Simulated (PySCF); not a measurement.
Highest occupied level (eV) of eight compounds of closed-shell metals: PBE beside HF, computed with PySCF for isolated molecules in the bases named; differences from unrounded values. The eight are the first of their class met in an unordered collection, after screening for sound electronic states; none was chosen by its value. Each molecule has one DFT geometry for both levels.

| molecule | basis | HF |
|---|---|---|
| Al(H)(OH)2(MeCN) (C2H6AlNO2), SMILES N#CC.[OH][AlH][OH] (of its parts, which are bonded in the computed structure), neutral, multiplicity 1 | def2-TZVP | -10.81 |
| Ga(Cl)2(SeH) (Cl2GaHSe), SMILES [Cl][Ga]([Cl])[SeH] | def2-TZVP | -10.49 |
| Zn(NH2)(GeH3) (GeH5NZn), SMILES [GeH3][Zn][NH2] | def2-TZVPD | -9.81 |
| Al(F)(Et)(NH2) (C₂H₇AlFN), SMILES C[CH2][Al]([NH2])[F] | def2-TZVP | -10.99 |
| Be(Me)(NMe2) (C₃H₉BeN), SMILES [CH3][Be][N](C)C | def2-TZVP | -9.26 |
| Al(GeH3)(OH)2 (AlGeH5O2), SMILES [OH][Al]([OH])[GeH3] | def2-TZVP | -10.56 |
| H2Se2Zn, SMILES [SeH][Zn][SeH] | def2-TZVPD | -9.64 |
| Al(F)(Me)(vinyl) (C₃H₆AlF), SMILES C=[CH][Al]([CH3])[F] | def2-TZVP | -10.44 |

**Question.** Estimate the PBE values and say how PBE differs from HF over the set. (An estimate is asked for; the answer gives what the named calculation found.)

**Answer.** 
```csv
molecule,PBE,difference
"Al(H)(OH)2(MeCN) (C2H6AlNO2), SMILES N#CC.[OH][AlH][OH] (of its parts, which are bonded in the computed structure), neutral, multiplicity 1",-5.80,5.01
"Ga(Cl)2(SeH) (Cl2GaHSe), SMILES [Cl][Ga]([Cl])[SeH]",-6.80,3.70
"Zn(NH2)(GeH3) (GeH5NZn), SMILES [GeH3][Zn][NH2]",-5.58,4.22
"Al(F)(Et)(NH2) (C₂H₇AlFN), SMILES C[CH2][Al]([NH2])[F]",-6.10,4.90
"Be(Me)(NMe2) (C₃H₉BeN), SMILES [CH3][Be][N](C)C",-4.91,4.35
"Al(GeH3)(OH)2 (AlGeH5O2), SMILES [OH][Al]([OH])[GeH3]",-6.95,3.61
"H2Se2Zn, SMILES [SeH][Zn][SeH]",-6.08,3.56
"Al(F)(Me)(vinyl) (C₃H₆AlF), SMILES C=[CH][Al]([CH3])[F]",-6.70,3.74
```
PBE lies below HF in 0 and above it in 8 of the eight; the mean signed difference is 4.14 and the largest 5.01 eV.
